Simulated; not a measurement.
Geometry optimisation, RKS revPBE/STO-3G.

Input:

```yaml
crystal:
  periodic: [false, false, false]
  atoms:
    - { symbol: C, position_ang: [-0.0137, 0.2758, -2.3262] }
    - { symbol: C, position_ang: [1.1091, 0.1493, -1.3861] }
    - { symbol: Al, position_ang: [0.521, -0.7191, 0.3112] }
    - { symbol: C, position_ang: [1.4051, -2.4682, 0.8325] }
    - { symbol: Si, position_ang: [-0.9869, 0.3323, 1.7423] }
    - { symbol: C, position_ang: [-1.30384, -0.73428, 3.25874] }
    - { symbol: H, position_ang: [0.3165, 0.7935, -3.276] }
    - { symbol: H, position_ang: [-0.4693, -0.6505, -2.5864] }
    - { symbol: H, position_ang: [-0.8328, 0.9907, -1.8429] }
    - { symbol: H, position_ang: [1.5529, 1.1464, -1.1273] }
    - { symbol: H, position_ang: [1.8794, -0.4806, -1.8425] }
    - { symbol: H, position_ang: [0.9316, -2.7892, 1.8297] }
    - { symbol: H, position_ang: [2.3844, -2.3582, 0.9018] }
    - { symbol: H, position_ang: [1.0536, -3.22, 0.0787] }
    - { symbol: H, position_ang: [-2.27395, 0.55776, 1.03294] }
    - { symbol: H, position_ang: [-0.49304, 1.62486, 2.16782] }
    - { symbol: H, position_ang: [-1.6413, -1.75912, 2.93788] }
    - { symbol: H, position_ang: [-0.37725, -0.80037, 3.84827] }
    - { symbol: H, position_ang: [-2.08309, -0.25329, 3.87063] }
basis:
  gaussian: { orbitals: STO-3G }
hamiltonian:
  xc: revpbe
relax:
  f_tol: 0.015
  max_steps: 40
output:
  orbitals: {}
```

Command:

```bash
$ dft run input.yaml --threads 1 --pin off --max-ram 2048MiB --backend cpu --events-out ev --progress --plain --runs-dir out
```

Where does it end, and by what steps?

It converged. Limits of this set-up: minimal basis. After 4 steps the energy has fallen by 1.008 eV; H17 moved furthest, 0.21 Å. The start is strongly strained (largest force component 9 eV/Å).

```tsv
step	energy less start (eV)	largest force component (eV/Å)	accepted
0	0.0000	8.760	yes
1	-0.9309	1.312	yes
2	-1.0007	0.302	yes
3	-1.0069	0.101	yes
4	-1.0082	0.014	yes
```

```xyz
19
Properties=species:S:1:pos:R:3
C -0.054 0.344 -2.339
C 1.122 0.094 -1.334
Al 0.587 -0.750 0.334
C 1.391 -2.446 0.790
Si -0.965 0.275 1.717
C -1.377 -0.683 3.307
H 0.298 0.846 -3.265
H -0.537 -0.607 -2.649
H -0.841 0.988 -1.895
H 1.598 1.076 -1.125
H 1.896 -0.510 -1.853
H 1.070 -2.845 1.769
H 2.496 -2.379 0.817
H 1.151 -3.220 0.035
H -2.238 0.512 1.034
H -0.521 1.605 2.139
H -1.777 -1.690 3.086
H -0.485 -0.818 3.945
H -2.136 -0.153 3.912
```

Whether the end is a true minimum wasn't checked by a vibrational analysis.

Run time: 22 s on 1 thread of Arm Neoverse V2, on a shared host, peak memory 0.14 GiB.
